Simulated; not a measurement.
Reactions of CH₆GaNS (`[CH3][Ga]([NH2])[SH]`).

Computed with an electronic-structure code on PBE0-D4/def2-TZVP structures; ΔE is electronic, products minus reactants. CBS: MP2 limit from def2 TZ/QZ plus the TZ coupled-cluster correction, frozen cores. This one scheme is used for every species, atoms too. Functionals use def2-TZVPP. Open shells (•) are unrestricted, without spin–orbit coupling. Spin–orbit coupling would lower the free atoms: a little for C, S; clearly for Ga. For Br, Ga outer-core shells are correlated without core-valence functions, so the limit isn't a true one: a few kJ/mol of doubt a bond, and 10 to 20 or more in all where bonds break to atoms. Scalar relativity is left out up to krypton. One conformer a species, not always the lowest.

| reaction | HF/CBS(def2) (eV) | PBE-D4 (eV) | PBE0-D4 (eV) | r2SCAN-D4 (eV) |
| --- | --- | --- | --- | --- |
| `[CH3][Ga]([NH2])[SH]` + CH₄ → `[CH3][Ga]([CH3])[NH2]` + H₂S | 1.24 | 1.15 | 1.17 | 1.19 |
| `[CH3][Ga]([NH2])[SH]` + `F[SiH3]` → `[NH2][Ga]([SH])[SiH2]F` + CH₄ | -0.15 | -0.40 | -0.34 | -0.32 |
| `[CH3][Ga]([NH2])[SH]` → C• + Ga• + 6 H• + N• + S• | 24.40 | 34.69 | 34.21 | 34.31 |
| `[CH3][Ga]([NH2])[SH]` + `[SiH3][Si@H]1O[C@@H]1Br` → `[CH3][Ga]([SH])[Br]` + `N[C@H]1O[Si@@H]1[SiH3]` | -1.24 | -1.07 | -1.13 | -1.10 |
| `[CH3][Ga]([NH2])[SH]` + H₂ → `[CH3][GaH][NH2]` + H₂S | 0.61 | 0.79 | 0.78 | 0.82 |
| `[CH3][Ga]([NH2])[SH]` + HCl → `[NH2][Ga]([SH])[Cl]` + CH₄ | -1.58 | -1.32 | -1.37 | -1.41 |
| `[CH3][Ga]([NH2])[SH]` + CH₃OH → `C[O][Ga]([CH3])[NH2]` + H₂S | 0.36 | 0.41 | 0.44 | 0.38 |
| `[CH3][Ga]([NH2])[SH]` + `COC(C)=O` → `C[O][Ga]([CH3])[SH]` + `CC(N)=O` | -0.03 | -0.10 | -0.07 | -0.07 |
| `[CH3][Ga]([NH2])[SH]` + HBr → `[CH3][Ga]([SH])[Br]` + NH₃ | -1.14 | -1.05 | -1.09 | -1.07 |
| `[CH3][Ga]([NH2])[SH]` + SiH₄ → `[CH3][Ga]([SiH3])[SH]` + NH₃ | 0.40 | 0.05 | 0.09 | 0.17 |

Problem. Give the CCSD(T)/CBS values in the same order. (Best estimate.)

Solution. Computed: 1.12, -0.21, 34.43, -1.01, 0.80, -1.32, 0.36, 0.01, -1.01, 0.24 eV.

Largest T1 diagnostic: 0.015, for `N[C@H]1O[Si@@H]1[SiH3]`.

Wall times of runs on species here (2 to 13 atoms): PBE-D4/def2-TZVPP single point (22 runs), 0.1 to 16 s each on 2 to 4 threads, plus one NVIDIA H100 GPU for 2 of the runs; PBE0-D4/def2-TZVP vibrational analysis (21 runs), 0.15 s to 5.3 min each on 2 to 4 threads, plus one NVIDIA H100 GPU for 3 of the runs. They ran on various AMD EPYC, Arm Neoverse and Intel Xeon processors (where recorded). Some hosts and some GPUs were shared, so the times are rough. The program was a development build.
